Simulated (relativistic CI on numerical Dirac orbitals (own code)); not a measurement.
# Level scheme of Dy3+

Calculated at this level of theory: Dirac-Coulomb-Breit CI, orbitals from a KLI potential per configuration, a model potential for QED, valence Slater integrals scaled by 0.8 (own radial code, finite nucleus).

Configurations in the expansion (outside the closed core [Xe]): 4f9.

The lowest level is 4f9 6H°_15/2, with 92 % of that term; Hund's rules for 4f9 give 6H° with J = 15/2, in agreement.

| No. | Configuration | Term | J | E (eV) | % | Landé g | Lifetime (s) |
| --- | --- | --- | --- | --- | --- | --- | --- |
| 1 | 4f9 | 6H° | 15/2 | 0.0000 | 92 | 1.322 |  |
| 2 | 4f9 | 6H° | 13/2 | 0.4361 | 96 | 1.274 | 4.62e-01 |
| 3 | 4f9 | 6H° | 11/2 | 0.7226 | 92 | 1.204 | 9.43e-01 |
| 4 | 4f9 | 6H° | 9/2 | 0.9471 | 91 | 1.075 | 1.51e+00 |
| 5 | 4f9 | 6F° | 11/2 | 1.0284 | 93 | 1.440 | 3.85e+00 |
| 6 | 4f9 | 6H° | 7/2 | 1.1227 | 91 | 0.837 | 2.77e+00 |
| 7 | 4f9 | 6F° | 9/2 | 1.1597 | 83 | 1.411 | 6.78e+00 |
| 8 | 4f9 | 6H° | 5/2 | 1.2526 | 91 | 0.312 | 8.02e+00 |
| 9 | 4f9 | 6F° | 7/2 | 1.4101 | 89 | 1.378 | 1.65e+00 |
| 10 | 4f9 | 6F° | 5/2 | 1.5884 | 91 | 1.303 | 3.17e+00 |
| 11 | 4f9 | 6F° | 3/2 | 1.6786 | 88 | 1.070 | 1.95e+01 |
| 12 | 4f9 | 6F° | 1/2 | 1.7485 | 89 | -0.589 | 3.42e+01 |
| 13 | 4f9 | 4I° | 15/2 | 2.3603 | 47 | 1.124 | 5.99e-02 |
| 14 | 4f9 | 4F° | 9/2 | 2.3911 | 59 | 1.292 | 5.96e-02 |
| 15 | 4f9 | 4M° | 21/2 | 2.6411 | 92 | 1.134 |  |
| 16 | 4f9 | 4G° | 11/2 | 2.6573 | 87 | 1.258 | 4.68e-02 |
| 17 | 4f9 | 4K° | 17/2 | 2.7691 | 42 | 1.089 | 1.53e+00 |
| 18 | 4f9 | 4M° | 19/2 | 2.8121 | 63 | 1.093 | 1.61e+01 |
| 19 | 4f9 | 4I° | 13/2 | 2.8380 | 66 | 1.068 | 6.28e-02 |
| 20 | 4f9 | 4F° | 7/2 | 2.9577 | 56 | 1.188 | 7.44e-02 |
| 21 | 4f9 | 4M° | 15/2 | 3.0927 | 52 | 0.940 | 1.17e-01 |
| 22 | 4f9 | 4I° | 11/2 | 3.1158 | 77 | 0.953 | 9.96e-02 |
| 23 | 4f9 | 4D° | 3/2 | 3.2049 | 30 | 1.378 | 8.03e-02 |
| 24 | 4f9 | 4M° | 17/2 | 3.2783 | 59 | 1.051 | 4.05e-01 |
| 25 | 4f9 | 4I° | 9/2 | 3.3186 | 88 | 0.752 | 1.87e-01 |
| 26 | 4f9 | 4F° | 5/2 | 3.3605 | 38 | 1.086 | 7.63e-02 |
| 27 | 4f9 | 4L° | 19/2 | 3.4306 | 59 | 1.119 |  |
| 28 | 4f9 | 4K° | 15/2 | 3.4468 | 58 | 1.052 |  |
| 29 | 4f9 | 4G° | 9/2 | 3.4491 | 51 | 1.161 |  |
| 30 | 4f9 | 2F° | 7/2 | 3.5882 | 29 | 1.141 |  |
| 31 | 4f9 | 6P° | 5/2 | 3.6237 | 39 | 1.533 |  |
| 32 | 4f9 | 4D° | 7/2 | 3.6656 | 38 | 1.375 |  |
| 33 | 4f9 | 4G° | 5/2 | 3.6952 | 35 | 1.068 |  |
| 34 | 4f9 | 4K° | 13/2 | 3.7210 | 40 | 0.969 |  |
| 35 | 4f9 | 4D° | 1/2 | 3.7427 | 50 | 0.786 |  |
| 36 | 4f9 | 4H° | 13/2 | 3.8030 | 83 | 1.187 |  |
| 37 | 4f9 | 4L° | 17/2 | 3.8075 | 69 | 1.072 |  |
| 38 | 4f9 | 4F° | 3/2 | 3.8418 | 47 | 0.962 |  |
| 39 | 4f9 | 4H° | 11/2 | 3.9140 | 75 | 1.117 |  |
| 40 | 4f9 | 6P° | 3/2 | 3.9767 | 38 | 1.424 |  |
| 41 | 4f9 | 4G° | 9/2 | 3.9923 | 42 | 1.062 |  |
| 42 | 4f9 | 4F° | 5/2 | 3.9948 | 45 | 1.043 |  |
| 43 | 4f9 | 4K° | 11/2 | 4.0418 | 69 | 0.886 |  |
| 44 | 4f9 | 6P° | 7/2 | 4.0866 | 32 | 1.165 |  |
| 45 | 4f9 | 4G° | 11/2 | 4.0903 | 59 | 1.153 |  |

Energies count from the lowest computed level; ° marks odd parity; lifetimes are radiative, by E1, M1, E2, M2, E3 decay to levels of this space only; some are left blank where a channel outside the calculation adds to the decay or the decay crosses a small, uncertain gap.

The mean weight of the leading LS term, summed over parents, in these 45 levels is 64 %, and that of the leading jj configuration (from the same eigenvectors) 49 %, so LS coupling describes them better.

One configuration and one scale for all Slater integrals: terms of lower spin can come out thousands of cm⁻¹ low, and their order can be wrong.

Landé's interval rule says that E(J) − E(J−1) = AJ with one A. For the ground term the intervals give A = -299.3, -314.8, -329.2, -355.5, -469.0 cm⁻¹ for J = 7/2, 9/2, 11/2, 13/2, 15/2; the multiplet is inverted.

LS names give the leading component of a level, which can be under half, so a name can repeat, a term be missing and a line seem to break the LS rules.

Run time: the run behind this took 0.21 s on one thread (processor not recorded).
